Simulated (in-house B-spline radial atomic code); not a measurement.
Values are calculated unless marked as measured or tabulated.
## How constants from the nuclear region change with Z: Mg⁺ to Ra⁺

All numbers come from a B-spline radial code for spherical atoms: the lowest s state of one electron outside a closed core, no-pair Dirac-Coulomb Hamiltonian, Fermi nucleus, sums over the whole spectrum; no double core polarisation, structure radiation, Breit or QED. The EDM enhancement is the atom's dipole moment over that of its electron, from the effective operator 2ic γ0γ5 p² (published values, as recalled: Rb 26, Cs 124, Fr about 900). A positive field shift raises the level for a larger nucleus, and a dash marks a value not given. The last two columns are at the level of RPA with Brueckner orbitals; nuclear radii are tabulated or, for the heaviest elements, from a formula. The s state needn't be the ground state of the ion.

| species | state | EDM enhancement, DHF | with RPA and Brueckner orbitals | size of the parity-violating E1 to the next s (1e-11 e bohr per Q_W) | field shift (GHz per fm² of <r²>) |
| --- | --- | --- | --- | --- | --- |
| Mg⁺ | 3s1/2 | 0.353 | 0.459 | 0.000111 | 0.115 |
| Ca⁺ | 4s1/2 | ? | ? | ? | ? |
| Sr⁺ | 5s1/2 | ? | ? | ? | ? |
| Ba⁺ | 6s1/2 | 105 | 126 | 0.00808 | 4.07 |
| Ra⁺ | 7s1/2 | 792 | 888 | 0.0784 | 41.4 |

(1) What are the values for Ca⁺?

(2) What are the values for Sr⁺?

(3) What power of Z do the end points imply?

Answers

(1) EDM enhancement, DHF: 2.52; with RPA and Brueckner orbitals: 3.22; size of the parity-violating E1 to the next s (1e-11 e bohr per Q_W): 0.000386; field shift (GHz per fm² of <r²>): 0.258.

(2) EDM enhancement, DHF: 22.5; with RPA and Brueckner orbitals: 27.8; size of the parity-violating E1 to the next s (1e-11 e bohr per Q_W): 0.00207; field shift (GHz per fm² of <r²>): 1.24.

(3) EDM enhancement Z^3.8, parity-violating amplitude per unit weak charge Z^3.3, field shift Z^3.0, between Z = 12 and 88. Relativistic enhancement of the density near the nucleus steepens these powers at high Z.

Cost: 5 timed runs behind this took 8.8 s to 2.1 min of wall time each (median 47 s), on one thread of various AMD EPYC and Arm Neoverse processors. The hosts were shared with other jobs, which can slow a run.
